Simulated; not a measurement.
All-electron atom: Am50+ in [Kr] 4d9. Calculated with a radial shooting solver on a logarithmic mesh with Libxc functionals: scalar-relativistic Kohn-Sham, PBEsol, spin-polarised, spherical densities, finite nucleus; open shells are filled with parallel spins first (spin-orbit coupling, left out, can overturn this in heavy ions); Fermi nuclear charge, rms radius 5.9048 fm.

Radial electron density D(r) = 4 pi r^2 rho(r):

r (bohr)  D(r) (e/bohr)  spin D(r)
0.00108           28.70  -0.000106
0.001373          38.40  -0.000140
0.001745          50.55  -0.000181
0.002218          65.23  -0.000229
0.00282           82.06  -0.000280
0.003556          99.42  -0.000327
0.004521          116.7  -0.000360
0.005747          130.5  -0.000352
0.007306          138.0  -0.000236
0.009287          137.2   0.000205
0.01181           129.8    0.00169
0.01489           122.4    0.00622
0.01893           124.0     0.0204
0.02406           142.1     0.0607
0.03059           170.4      0.164
0.03889           188.3      0.393
0.04904           179.3      0.795
0.06234           155.2       1.36
0.07925           152.1       1.77
0.1007            172.4       1.49
0.1281            163.0      0.464
0.1615            109.6     0.0386
0.2053            74.38       1.66
0.261             82.55       4.01
0.3318            70.19       3.93
0.4218            29.74       1.80
0.532             5.905      0.389
0.6763           0.4275     0.0310
0.8597         0.009473   0.000756

D(r) has 4 maxima, at r = 0.00804, 0.0405, 0.110, 0.276 bohr, and minima at 0.0164, 0.0720, 0.212 bohr, inside which lie 1.83, 10.91, 29.07 electrons.

Timing: the calculation behind this took 0.17 s of wall time on one thread (processor not recorded).
